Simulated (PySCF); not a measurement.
C₃H₆N₂O₂Si.
Numbering: `[NH2:1][SiH2:2][O:3][c:4]1[cH:5][n:6][cH:7][o:8]1`

Cartesian coordinates in Å at the GFN2-xTB level; atoms count from 1:
```xyz
14
C3H6N2O2Si angstrom
N      2.979    0.037    0.854
Si     1.635   -0.340   -0.134
O      0.445    0.260    0.845
C     -0.843    0.182    0.615
C     -1.917    0.653    1.312
N     -3.053    0.302    0.634
C     -2.648   -0.340   -0.403
O     -1.305   -0.455   -0.489
H      2.950    0.859    1.436
H      3.908   -0.126    0.508
H      1.527    0.324   -1.437
H      1.525   -1.789   -0.257
H     -1.949    1.203    2.227
H     -3.255   -0.771   -1.173
```

NICS is the negative of the GIAO shielding at a point without a nucleus: at the ring centre (0) and 1 Å above and below it (1); zz is the component along the ring normal. Level: GIAO PBE0/pcSseg-1 (PySCF, non-relativistic, gas phase) on the GFN2-xTB geometry, one conformer.

Ring bond lengths (Å), with Mayer bond orders in brackets: C4–C5 1.364 (1.58), C5–N6 1.368 (1.25), N6–C7 1.286 (1.73), C7–O8 1.351 (1.05), O8–C4 1.356 (1.04).

Problem. Give the NICS values of each ring in ppm.

Solution. 
| ring | type | NICS(0) | NICS(1), two faces | NICS(1)zz, two faces | rms pucker (Å) | centre to ring atoms, mean (Å) |
| --- | --- | --- | --- | --- | --- | --- |
| C4–C5–N6–C7–O8 | 5-membered ring with N and O; formal bonds all aromatic | -11.0 | -9.1 / -9.0 | -23.7 / -23.8 | 0.00 | 1.14 |

Problem. What do they say, and how far can they be read as aromaticity?

Solution. 
- C4–C5–N6–C7–O8: mean NICS(1)zz -23.7 ppm, shielded, aromatic by this magnetic criterion (flat ring, no four-coordinate atom).

Problem. How equal are the bonds by HOMA? HOMA takes Krygowski's 1993 parameters.

Solution. 
- C4–C5–N6–C7–O8: HOMA 0.41; the largest term is that of O8–C4, α(R − Ropt)² = 1.30.

Problem. How shielded are the nuclei of the rings and their hydrogens (means over atoms taken as equivalent)?

Solution. 
```csv
atoms,environment,σ isotropic (ppm),"principal values of the symmetric part, first atom (ppm)"
C4,aromatic carbon bearing oxygen,24.0,"-46.7, 45.2, 73.6"
C5,aromatic CH next to a ring nitrogen,78.6,"23.2, 77.0, 135.6"
N6,pyridine-type nitrogen,-40.2,"-247.8, -106.2, 233.4"
C7,aromatic CH next to a ring nitrogen,43.3,"-33.4, 73.7, 89.6"
O8,furan-type oxygen,22.4,"-71.8, -42.1, 181.2"
H13,aromatic hydrogen,25.19,"22.0, 25.4, 28.1"
H14,aromatic hydrogen,24.59,"20.6, 25.0, 28.2"
```

Run time: the PBE0/pcSseg-1 NMR shielding run behind this (14 atoms in its input) took 41 s (wall time) on one thread of Arm Neoverse N1, with a peak memory of 0.77 GiB. The host was shared, so the time is rough.
